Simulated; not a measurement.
`C[O][ZnH]` + CH₃SH → `C[S][ZnH]` + CH₃OH  (ligand exchange at a Zn–O bond)

Calculated with an electronic-structure code (gas phase, PBE0-D4/def2-TZVP geometries, no zero-point term in ΔE). CBS: MP2 limit from def2 TZ/QZ plus the TZ coupled-cluster correction, frozen cores. This one scheme is used for every species. Functionals use def2-TZVPP. B3LYP here is the variant with VWN-RPA as its local correlation; programs differ in this. HSE06 is defined as in plane-wave codes. Scalar relativity is left out up to krypton.

`C[O][ZnH]`:

```xyz
7

C    -0.508   -0.811   -0.430
O    -0.525    0.332    0.370
Zn    0.782    1.445    0.800
H    -1.514   -1.246   -0.454
H     0.173   -1.586   -0.052
H    -0.221   -0.598   -1.470
H     1.813    2.463    1.236
```

CH₃SH:

```xyz
6

C    -0.047   -0.478   -0.102
S     0.149    1.272   -0.503
H     0.795   -0.851    0.480
H    -0.071   -1.007   -1.055
H    -0.982   -0.666    0.423
H     0.156    1.731    0.757
```

`C[S][ZnH]`:

Cartesian coordinates in Å:
```
C 1.002 0.476 0.264
S -0.120 -0.708 1.081
Zn -1.737 -0.886 -0.354
H 0.531 1.449 0.127
H 1.360 0.100 -0.693
H 1.858 0.599 0.927
H -2.893 -1.030 -1.352
```

CH₃OH:

```xyz
6

C     0.203   -0.286    0.064
O    -0.672    0.548   -0.661
H     0.392   -1.164   -0.554
H    -0.233   -0.625    1.012
H     1.165    0.198    0.273
H    -0.855    1.329   -0.134
```

**Question.** Is it downhill or uphill in electronic energy at CCSD(T)/CBS, and by how much? (Best estimate.)

**Answer.** Computed: Downhill: ΔE = -11.0 kcal/mol.

**Question.** What do these levels give: PBE0-D4, B3LYP-D4, PBE-QIDH, HSE06, BHLYP, HF/def2-SVP, MP2/def2-SVP, CCSD/def2-SVP, HF/def2-TZVPP, MP2/def2-TZVPP, HF/def2-QZVPP, MP2/CBS(def2)? (An estimate is asked.)

**Answer.** The calculation gave: PBE0-D4 -12.3, B3LYP-D4 -10.1, PBE-QIDH -11.6, HSE06 -12.2, BHLYP -10.6, HF/def2-SVP -10.2, MP2/def2-SVP -7.4, CCSD/def2-SVP -7.1, HF/def2-TZVPP -11.4, MP2/def2-TZVPP -10.0, HF/def2-QZVPP -10.9, MP2/CBS(def2) -11.2 kcal/mol.

Largest T1 diagnostic among the species: 0.017.

From PBE to PBE0 (25 % exact exchange), in def2-TZVPP and without D4, ΔE moves by −1.2 kcal/mol. At CCSD(T), def2-SVP lies +3.9 kcal/mol from the extrapolated value and def2-TZVPP +1.3 kcal/mol.

Wall-clock times of runs on species here (6 to 7 atoms): CCSD(T)/def2-SVP single point (2 runs), 0.2 to 0.55 s each; PBE0-D4/def2-TZVPP single point (4 runs), 0.35 to 2 s each; B3LYP-D4/def2-TZVPP single point (4 runs), 0.5 to 2.8 s each; PBE0-D4/def2-TZVP relaxation (4 runs), 2.7 to 15 s each; PBE0-D4/def2-TZVP vibrational analysis (4 runs), 7.5 to 59 s each; CCSD(T)/def2-QZVPP single point (2 runs), 14 to 87 s each. They ran on 2 to 4 threads of various AMD EPYC, Arm Neoverse and Intel Xeon processors (where recorded). Some hosts were shared, and the program was a development build.
